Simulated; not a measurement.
Values are calculated unless marked as measured or tabulated.
Task: The uranium ion U7+ is in [Hg] 6p5. Level of theory: scalar-relativistic Kohn-Sham, BLYP, spin-polarised, spherical densities, finite nucleus; Fermi nuclear charge, rms radius of each element as measured or else 0.836 A^(1/3) + 0.57 fm (a radial shooting solver on a logarithmic mesh with Libxc functionals). Open shells are filled with parallel spins first. One electron is removed from 5d, 6s, 5p, 6p in turn, with full relaxation. Which removal costs least, and what does each cost?

Result: 6p 105.46 eV; 6s 135.75 eV; 5d 198.87 eV; 5p 309.64 eV. The 6p electron leaves first.

Cost: 5 timed runs behind this needed 0.22 to 0.24 s of wall time each (median 0.23 s), on one thread (processor not recorded).
